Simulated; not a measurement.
Basis sets compared for [Cu(CN)2]- (CuC2N2⁻). Total charge -1; singlet. Geometry r2SCAN-D4/def2-SVPD. The program on 4 threads of Arm Neoverse V2 on a shared host; times are rough, and most runs start from earlier orbitals.

```xyz
5

Cu   -0.002    0.003   -0.001
C     0.236   -0.322   -1.819
N     0.391   -0.531   -2.962
C    -0.238    0.325    1.818
N    -0.387    0.524    2.964
```

At HF/STO-3G the highest occupied level of the charge -1 singlet lies above zero (up to 1.46 eV). In Hartree–Fock with STO-3G the lack of diffuse functions raises the level.

```csv
level,functions,energy (Eh),HOMO (eV),LUMO (eV),wall time
HF/STO-3G,38,-1802.5155,1.46,7.80,1.6 s
PBE-D4/def2-SVPD,114,-1825.5283,-1.66,2.72,0.8 s
PBE0-D4/def2-SVPD,114,-1825.5164,-3.08,3.48,1.1 s
```

Estimate the rows for HF/def2-TZVPD, PBE-D4/def2-TZVPD, PBE0-D4/def2-TZVPD.


| level | functions | energy (Eh) | HOMO (eV) | LUMO (eV) | wall time |
| --- | --- | --- | --- | --- | --- |
| HF/def2-TZVPD | 196 | -1823.7267 | -6.98 | 5.15 | 1.2 s |
| PBE-D4/def2-TZVPD | 196 | -1825.9756 | -1.78 | 2.57 | 1.5 s |
| PBE0-D4/def2-TZVPD | 196 | -1825.9568 | -3.16 | 3.32 | 2.2 s |
